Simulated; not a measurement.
All-electron atom: Cf II in [Rn] 5f10 7s1 (the NIST ground configuration). All-electron calculation, scalar-relativistic Kohn-Sham, r2SCAN, spin-polarised, spherical densities, finite nucleus; open shells are filled with parallel spins first (spin-orbit coupling, left out, can overturn this in heavy ions); meta-GGA in the generalised Kohn-Sham scheme; Fermi nuclear charge, rms radius 5.84 fm (estimated from 0.836 A^(1/3) + 0.57 fm). Program: a radial shooting solver on a logarithmic mesh with Libxc functionals.

Radial electron density D(r) = 4 pi r^2 rho(r):

r (bohr)  D(r) (e/bohr)   spin D(r)
0.002538          84.17     0.00170
0.002979          96.38     0.00187
0.003496          108.7     0.00199
0.004102          120.4     0.00206
0.004814          130.8     0.00202
0.005649          138.8     0.00186
0.006576          143.5     0.00157
0.007717          144.8     0.00112
0.009056          142.3    0.000549
0.01063           136.9  -0.0000696
0.01247           130.7   -0.000608
0.01464           126.3   -0.000902
0.01718           127.2   -0.000799
0.02016           135.5   -0.000242
0.02365           151.4    0.000626
0.02776           171.4     0.00139
0.03257           189.0     0.00147
0.03822           196.5    0.000523
0.04486           190.2   -0.000738
0.05264           173.8    0.000502
0.06177           158.6      0.0102
0.07249           156.8      0.0382
0.08507           170.9      0.0978
0.09983           188.2       0.205
0.1172            188.9       0.375
0.1375            165.8       0.606
0.1613            134.8       0.866
0.1893            121.0        1.07
0.2222            130.8        1.09
0.2607            142.1       0.840
0.306             130.2       0.398
0.3591            96.88      0.0340
0.4214            65.01      0.0822
0.4945            50.54       0.742
0.5803            48.53        1.94
0.6809            45.76        3.24
0.7991            37.59        4.07
0.9377            28.04        4.18
1.092             21.07        3.65
1.281             15.92        2.69
1.503             11.64        1.70
1.764             7.709       0.966
2.07              4.501       0.585
2.43              2.366       0.465
2.851             1.209       0.442
3.346            0.6604       0.401
3.926            0.3839       0.308
4.608            0.2084       0.188
5.407           0.09315      0.0882
6.345           0.03178      0.0307
7.446          0.007854     0.00765
8.738          0.001344     0.00132
10.25         0.0001523    0.000149

D(r) has 4 maxima, at r = 0.00753, 0.0385, 0.109, 0.265 bohr, and minima at 0.0156, 0.0680, 0.189 bohr, inside which lie 1.82, 10.73, 30.16 electrons.

The run behind this took 0.35 s of wall time on one thread (processor not recorded).
